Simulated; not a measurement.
The numbers below are computed, except where a source is named.
Species: Ra4+. Configuration: [Hg] 6p4.

Level of theory: scalar-relativistic Kohn-Sham, r2SCAN, spin-polarised, spherical densities, finite nucleus; open shells are filled with parallel spins first (spin-orbit coupling, left out, can overturn this in heavy ions); meta-GGA in the generalised Kohn-Sham scheme; Fermi nuclear charge, rms radius 5.7211 fm (a radial shooting solver on a logarithmic mesh with Libxc functionals).

Energy parts (hartree):
| part | energy |
|---|---|
| total | -24962.5264 |
| kinetic | 28830.4524 |
| electron-nucleus | -62640.9617 |
| Hartree | 9283.5708 |
| exchange-correlation | -435.5879 |

Orbitals (lengths in bohr, moments of r in powers of bohr; <r^-3> diverges for s and p1/2):
orbital  occ.  eigenvalue (hartree)  <r^-3>      <r>       <r^4>
1s up       1             -3832.219       -  0.01457   2.477e-07
1s down     1             -3832.215       -  0.01457   2.477e-07
2s up       1             -706.6971       -  0.06119  0.00003463
2s down     1             -706.6964       -  0.06119  0.00003463
2p up       3             -595.8321   39430  0.05640  0.00003028
2p down     3             -595.8297   39430  0.05640  0.00003028
3s up       1             -176.8517       -   0.1577    0.001225
3s down     1             -176.8503       -   0.1577    0.001225
3p up       3             -145.5837    9420   0.1610    0.001420
3p down     3             -145.5819    9420   0.1610    0.001420
3d up       5             -116.4601    1084   0.1463    0.001095
3d down     5             -116.4582    1084   0.1463    0.001095
4s up       1             -44.73401       -   0.3438     0.02545
4s down     1             -44.73030       -   0.3438     0.02544
4p up       3             -34.46255    2411   0.3683     0.03470
4p down     3             -34.45885    2411   0.3683     0.03469
4d up       5             -23.41706   250.5   0.3840     0.04475
4d down     5             -23.41283   250.6   0.3840     0.04472
4f up       7             -11.50008   54.24   0.3878     0.05768
4f down     7             -11.49540   54.26   0.3877     0.05764
5s up       1             -10.42716       -   0.7332      0.5092
5s down     1             -10.41674       -   0.7336      0.5100
5p up       3              -7.36058   523.6   0.8255      0.8447
5p down     3              -7.35357   522.6   0.8255      0.8414
5d up       5              -3.95975   42.54   0.9926       1.945
5d down     5              -3.94798   42.78   0.9881       1.889
6s up       1              -2.63470       -    1.636       12.50
6s down     1              -2.55414       -    1.623       12.22
6p up       3              -1.88433   90.48    1.931       24.35
6p down     1              -1.79396   91.21    1.936       24.97

The highest occupied level is 6p down at -48.816 eV. The electron density at the nucleus is 4.846e+06 e/bohr^3 (large components only).

Timing: the calculation behind this took 0.36 s of wall time on one thread (processor not recorded).
